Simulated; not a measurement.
## Nudged elastic band run: B9H2N9O

Input file:

```yaml
crystal:
  lattice:
    - [7.53, 0.0, 0.0]
    - [-3.765, 6.521171, 0.0]
    - [0.0, 0.0, 13.0]
  atoms:
    - { symbol: B, position: [-0.00361919, 0.00266352, 0.05674913] }
    - { symbol: "N", position: [0.2187146, 0.11383746, 0.057155] }
    - { symbol: B, position: [-0.00365852, 0.33592344, 0.05704054] }
    - { symbol: "N", position: [0.21871753, 0.44718129, 0.0573997] }
    - { symbol: B, position: [-0.00349184, 0.66944125, 0.05689578] }
    - { symbol: "N", position: [0.21870922, 0.78050586, 0.0567864] }
    - { symbol: B, position: [0.32982517, 0.0026604, 0.05711785] }
    - { symbol: "N", position: [0.55206242, 0.11385468, 0.05716895] }
    - { symbol: B, position: [0.32933282, 0.33576836, 0.05792023] }
    - { symbol: "N", position: [0.55206293, 0.44723816, 0.06028474] }
    - { symbol: B, position: [0.32984044, 0.66953139, 0.0569334] }
    - { symbol: "N", position: [0.55205701, 0.78054247, 0.05661826] }
    - { symbol: B, position: [0.66323319, 0.00276104, 0.05684246] }
    - { symbol: "N", position: [0.88539198, 0.11385006, 0.05672629] }
    - { symbol: B, position: [0.66345975, 0.33581337, 0.05798845] }
    - { symbol: "N", position: [0.88538814, 0.4471712, 0.05700863] }
    - { symbol: B, position: [0.66353686, 0.67003206, 0.057538] }
    - { symbol: "N", position: [0.88541635, 0.78054496, 0.05633401] }
    - { symbol: O, position: [0.61592445, 0.53052478, 0.32168243] }
    - { symbol: H, position: [0.51339894, 0.55775124, 0.35087888] }
    - { symbol: H, position: [0.56706644, 0.48312851, 0.25231586] }
basis:
  ecutwfc: 420.0
kpoints:
  mp_grid: { grid: [2, 2, 1] }
hamiltonian:
  xc: pbe
scf:
  occupations: { method: gaussian, width: 0.02 }
  lower_state_search: "off"
neb:
  images: 5
  f_tol: 0.03
  initial_path: idpp
  max_iterations: 30
  final_atoms:
    - { symbol: B, position: [-0.00215186, -0.00516124, 0.06558412] }
    - { symbol: "N", position: [0.22092933, 0.10916689, 0.05869927] }
    - { symbol: B, position: [-0.00184527, 0.33234542, 0.06350308] }
    - { symbol: "N", position: [0.22145047, 0.44337688, 0.06661854] }
    - { symbol: B, position: [-0.00330021, 0.66609467, 0.06371472] }
    - { symbol: "N", position: [0.22063408, 0.77570304, 0.05907291] }
    - { symbol: B, position: [0.33142337, -0.00139664, 0.05909518] }
    - { symbol: "N", position: [0.55449346, 0.10955445, 0.05908676] }
    - { symbol: B, position: [0.33480023, 0.33175175, 0.06657712] }
    - { symbol: "N", position: [0.5531045, 0.43971519, 0.07522203] }
    - { symbol: B, position: [0.32492043, 0.66221834, 0.07080283] }
    - { symbol: "N", position: [0.55003454, 0.78119145, 0.10083625] }
    - { symbol: B, position: [0.66852667, 0.00569457, 0.07032352] }
    - { symbol: "N", position: [0.88717159, 0.10926691, 0.06594619] }
    - { symbol: B, position: [0.66460101, 0.33309267, 0.0642896] }
    - { symbol: "N", position: [0.88761191, 0.44280817, 0.06426151] }
    - { symbol: B, position: [0.67410854, 0.65662986, 0.11768633] }
    - { symbol: "N", position: [0.88906235, 0.77676397, 0.07202539] }
    - { symbol: O, position: [0.68760583, 0.65754821, 0.23186445] }
    - { symbol: H, position: [0.53719739, 0.794843, 0.1799836] }
    - { symbol: H, position: [0.61106045, 0.52018263, 0.25942202] }
  order_check: true
```

Run as:

```bash
$ dft run input.yaml --threads 1 --pin off --max-ram 3072MiB --backend cpu --events-out ev --progress --plain --runs-dir out
```

Output, in part (warnings, iteration lines):

```
NEB end point (image 0): max|allowed force component| = 1.877e-2 eV/Å (the criterion of neb.relax_end_points is 1.000e-2)
NEB end point (image 6): max|allowed force component| = 4.313e-3 eV/Å (the criterion of neb.relax_end_points is 1.000e-2)
NEB iter   1: max|band force component| = 4.428e0 eV/Å  barrier→ = 3.9733 eV  barrier← = 2.6565 eV  Δτ_max = 0.2000 Å  (52 SCF iters)
NEB iter   2: max|band force component| = 4.150e0 eV/Å  barrier→ = 2.2973 eV  barrier← = 0.9806 eV  Δτ_max = 0.2000 Å  (40 SCF iters)
NEB iter   3: max|band force component| = 1.508e1 eV/Å  barrier→ = 1.8518 eV  barrier← = 0.5351 eV  Δτ_max = 0.1037 Å  (40 SCF iters)
NEB iter   4: max|band force component| = 2.161e0 eV/Å  barrier→ = 1.7048 eV  barrier← = 0.3881 eV  Δτ_max = 0.2000 Å  (38 SCF iters)
NEB iter   5: max|band force component| = 1.411e0 eV/Å  barrier→ = 1.5820 eV  barrier← = 0.2652 eV  Δτ_max = 0.1997 Å  (38 SCF iters)
NEB iter   6: max|band force component| = 1.067e0 eV/Å  barrier→ = 1.5061 eV  barrier← = 0.1893 eV  Δτ_max = 0.1794 Å  (37 SCF iters)
NEB iter   7: max|band force component| = 2.091e0 eV/Å  barrier→ = 1.4364 eV  barrier← = 0.1197 eV  Δτ_max = 0.1054 Å  (36 SCF iters)
NEB iter   8: max|band force component| = 1.358e0 eV/Å  barrier→ = 1.3594 eV  barrier← = 0.0426 eV  Δτ_max = 0.1037 Å  (35 SCF iters)
[... lines left out ...]
NEB iter  18: max|band force component| = 7.501e-2 eV/Å  barrier→ = 1.5422 eV  barrier← = 0.2255 eV  CI = image 5  Δτ_max = 0.0906 Å  (30 SCF iters)
NEB iter  19: max|band force component| = 4.948e-2 eV/Å  barrier→ = 1.5420 eV  barrier← = 0.2253 eV  CI = image 5  Δτ_max = 0.0883 Å  (29 SCF iters)
NEB iter  20: max|band force component| = 3.286e-2 eV/Å  barrier→ = 1.5419 eV  barrier← = 0.2252 eV  CI = image 5  Δτ_max = 0.1127 Å  (29 SCF iters)
```

It converged. Neighbouring images differ by up to 1.3 eV, so the band resolves the path poorly. By the program's own check the climbing image is of a kind that is not told: the force calls were inconclusive, a negative curvature could not be distinguished from the path's own, the only one lies far off the path, or fixed occupations may fill a level only in part (lowest curvatures found: -5.00 and 0.42 eV/Å²). Limits of this set-up: slab without dipole correction, no dispersion correction for a molecule that may bind weakly.

Final band (atoms are numbered from 1 in the order of the input):

| image | path coordinate (Å) | energy (eV) | O19–H20 (Å) | N12–H20 (Å) | B17–O19 (Å) |
| --- | --- | --- | --- | --- | --- |
| 0 | 0.00 | 0.00 | 0.97 | 4.13 | 3.56 |
| 1 | 0.96 | 0.01 | 0.97 | 3.81 | 3.46 |
| 2 | 1.92 | 0.02 | 0.97 | 3.28 | 3.50 |
| 3 | 2.88 | 0.02 | 0.97 | 2.45 | 3.29 |
| 4 | 3.84 | 0.21 | 0.98 | 2.00 | 2.59 |
| 5 | 4.80 | 1.54 | 1.35 | 1.22 | 1.64 |
| 6 | 5.47 | 1.32 | 1.99 | 1.04 | 1.49 |

Run time: 20 min on 1 thread of Intel(R) Xeon(R) Platinum 8259CL CPU @ 2.50GHz (Skylake/Cascade Lake), with other jobs on the host, peak memory 1.3 GiB.
